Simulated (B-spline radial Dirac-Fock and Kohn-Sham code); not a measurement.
# Magnetic form factor of the 6d shell of Pa²⁺

System: the Pa²⁺ ion, [Rn] 5f2 6d1, inside a Watson sphere of charge -2 and radius 1.6 Å (a model of the Madelung potential; inside it an electron's potential energy is raised by 18.0 eV).

Method: relativistic Hartree-Fock (Dirac-Fock) wave functions, averaged over the configuration. Computed with a B-spline atomic structure program. ⟨j_K⟩ is the integral of the 6d radial density with the spherical Bessel function j_K(4πsr), s = sin θ/λ.

```csv
s (Å⁻¹),⟨j0⟩,⟨j2⟩,⟨j4⟩
0,1.0000,0.0000,0.0000
0.04,0.5589,0.1482,0.0187
0.06,0.3091,0.1882,0.0510
0.07,0.2246,0.1858,0.0661
0.09,0.1198,0.1591,0.0845
0.11,0.0661,0.1266,0.0873
0.14,0.0263,0.0889,0.0766
0.18,0.0023,0.0580,0.0588
0.23,-0.0077,0.0343,0.0429
0.29,-0.0069,0.0162,0.0303
0.36,-0.0012,0.0042,0.0196
0.46,0.0041,-0.0015,0.0086
0.58,0.0037,-0.0003,0.0014
0.73,0.0008,0.0020,-0.0005
0.93,-0.0006,0.0018,0.0007
1.17,0.0001,0.0004,0.0013
1.48,0.0007,-0.0002,0.0006
```

Radial moments of the shell: ⟨r²⟩ = 54.00, ⟨r⁴⟩ = 6260, ⟨r⁶⟩ = 1.191e+06 in powers of bohr.
